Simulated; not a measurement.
Reaction (ligand exchange at the In–C bond): `B[CH]([InH2])I` + H–F → `[F][InH2]` + `BCI`

Calculated with an electronic-structure code (gas phase, PBE0-D4/def2-TZVP geometries, no zero-point term in ΔE). CBS: MP2 limit from def2 TZ/QZ plus the TZ coupled-cluster correction, frozen cores. This one scheme is used for every species. DFT in def2-TZVPP. B3LYP here is the variant with VWN-RPA as its local correlation; programs differ in this. HSE06 is defined as in plane-wave codes. Elements past krypton have def2 core potentials. For I, In outer-core shells are correlated without core-valence functions, which leaves a few kJ/mol of doubt a bond. Close contacts that the SMILES don't draw, and that count in the energies: I···B 2.51 Å in `B[CH]([InH2])I`; I···B 2.50 Å in `BCI`.

```
             level  ΔE (kJ/mol)  difference from CCSD(T)/CBS
       LDA (SPW92)        -78.8                         -6.8
          B3LYP-D4        -95.3                        -23.3
        r2SCANh-D4        -91.1                        -19.1
          HSE06-D4        -81.8                         -9.8
           ωB97X-V        -94.2                        -22.2
            B2PLYP        -94.2                        -22.2
               PBE        -95.2                        -23.2
             B3LYP       -107.0                        -35.0
           r2SCANh        -93.0                        -21.0
           LC-ωPBE        -99.0                        -27.0
      MP2/def2-SVP        -89.6                        -17.6
  CCSD(T)/def2-SVP        -89.7                        -17.7
SCS-MP2/def2-TZVPP        -77.5                         -5.5
   CCSD/def2-TZVPP        -77.8                         -5.8
      HF/CBS(def2)       -110.0                        -38.0
     MP2/CBS(def2)        -64.8                          7.2
       CCSD(T)/CBS        -72.0                            0
```

Largest T1 diagnostic among the species: 0.016.

From PBE to PBE0 (25 % exact exchange), in def2-TZVPP and without D4, ΔE moves by +6.3 kJ/mol. In def2-TZVPP, CCSD(T) changes the Hartree–Fock value by +34.6 kJ/mol (the triples alone add +4.7 kJ/mol) and MP2 changes it by +41.8 kJ/mol.

CCSD(T)/CBS has its own doubt, a few kJ/mol and more with outer-core shells, so smaller differences from it don't rank the levels.

Wall times of runs on species here (2 to 9 atoms): HSE06-D4/def2-TZVPP single point, 0.9 s on 2 threads; CCSD(T)/def2-SVP single point (4 runs), 0.15 to 7.5 s each on 2 to 4 threads; LC-wPBE/def2-TZVPP single point (2 runs), 2.1 to 2.6 s each on 2 to 4 threads; r2SCANh-D4/def2-TZVPP single point (4 runs), 0.45 to 4.2 s each on 2 to 4 threads; PBE0-D4/def2-TZVP relaxation (4 runs), 0.76 to 38 s each on 2 to 4 threads; PBE0-D4/def2-TZVP vibrational analysis (4 runs), 1.2 s to 2.2 min each on 2 to 4 threads. They ran on AMD EPYC 7B13 or Arm Neoverse V2 (where recorded). Some hosts were shared, and the program was a development build.
